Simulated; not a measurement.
A search over several starts for the lowest SCF solution of V(C5H4Me)2(SH)2 (C₁₂H₁₆S₂V) at the given spin, in a small basis.

```yaml
crystal:
  periodic: [false, false, false]
  atoms:
    - {symbol: C, position_ang: [0.504987, -0.238703, 2.221640]}
    - {symbol: C, position_ang: [1.820023, -0.346416, 2.907948]}
    - {symbol: C, position_ang: [-0.166304, 0.958045, 1.824604]}
    - {symbol: C, position_ang: [-1.417554, 0.614731, 1.272464]}
    - {symbol: C, position_ang: [-1.534784, -0.809931, 1.310786]}
    - {symbol: C, position_ang: [-0.353098, -1.327137, 1.886044]}
    - {symbol: C, position_ang: [-0.776401, 0.938224, -1.866694]}
    - {symbol: C, position_ang: [-0.967749, 2.416833, -1.778109]}
    - {symbol: C, position_ang: [0.380195, 0.277654, -2.384276]}
    - {symbol: C, position_ang: [0.182864, -1.119829, -2.315812]}
    - {symbol: C, position_ang: [-1.084100, -1.354229, -1.720468]}
    - {symbol: C, position_ang: [-1.686493, -0.083852, -1.486396]}
    - {symbol: S, position_ang: [2.051702, 1.230608, -0.056432]}
    - {symbol: S, position_ang: [1.928484, -1.955374, -0.092499]}
    - {symbol: V, position_ang: [0.161986, -0.283529, -0.134044]}
    - {symbol: H, position_ang: [2.399079, -1.179160, 2.477237]}
    - {symbol: H, position_ang: [1.662317, -0.548501, 3.981280]}
    - {symbol: H, position_ang: [2.402493, 0.577678, 2.800351]}
    - {symbol: H, position_ang: [0.234099, 1.967175, 1.925789]}
    - {symbol: H, position_ang: [-2.156458, 1.316670, 0.889003]}
    - {symbol: H, position_ang: [-2.384973, -1.396547, 0.963295]}
    - {symbol: H, position_ang: [-0.112681, -2.379238, 2.033075]}
    - {symbol: H, position_ang: [-1.809787, 2.680069, -1.120704]}
    - {symbol: H, position_ang: [-1.178136, 2.840807, -2.774486]}
    - {symbol: H, position_ang: [-0.052196, 2.893135, -1.392507]}
    - {symbol: H, position_ang: [1.264220, 0.780107, -2.770272]}
    - {symbol: H, position_ang: [0.904237, -1.873623, -2.618505]}
    - {symbol: H, position_ang: [-1.528073, -2.328595, -1.515087]}
    - {symbol: H, position_ang: [-2.679048, 0.082258, -1.068681]}
    - {symbol: H, position_ang: [2.809463, 0.710948, -1.047463]}
    - {symbol: H, position_ang: [1.181664, -3.060280, -0.351072]}
basis:
  gaussian: {orbitals: def2-SVP, initial_orbitals: start.molden}
magnetization: {spin_polarized: true, initial_magnetization: 1}
hamiltonian: {xc: pbe, dispersion: d4}
output: {orbitals: {seedname: orbitals}}
```

The file start.molden holds the orbitals of an earlier run on this structure, at another level or in another basis.

```sh
$ dft run in.yaml --threads 2 --pin off --events-out ev --progress --plain --max-ram 22528MiB --backend cuda --devices 0, --max-vram 18GiB
```

Shortened log:

```
Functional definition: PBE
3616 factors; their error is unknown
mean field evaluation 1: about -59533.3621 eV, gradient 1.9e2 eV
mean field evaluation 2: about -59608.0534 eV, gradient 1.4e2 eV
mean field evaluation 4: about -59813.3521 eV, gradient 8.7e1 eV
mean field evaluation 8: about -60002.1250 eV, gradient 2.2e1 eV
mean field evaluation 16: about -60015.0773 eV, gradient 1.9e-5 eV
mean field evaluation 32: about -60012.5982 eV, gradient 5.0e0 eV
mean field -60015.07728553 eV, -2205.5134105629 hartree, gradient 1.9e-5 eV, S^2 0.766963; 5 other end points of the search recorded, 0 dependent functions left out
reference -60015.07735670 eV, -2205.5134131782 hartree; 72, 71 occupied and 243, 244 virtual orbitals, 3616 factors
Total energy: -60016.42653085 eV, -2205.5629944137 hartree
```

Hardware: 2 threads of AMD EPYC 7R13 on a shared host and a share (18 GiB) of an NVIDIA H100 80GB HBM3. Wall time 11 s, peak host memory 1.1 GiB.
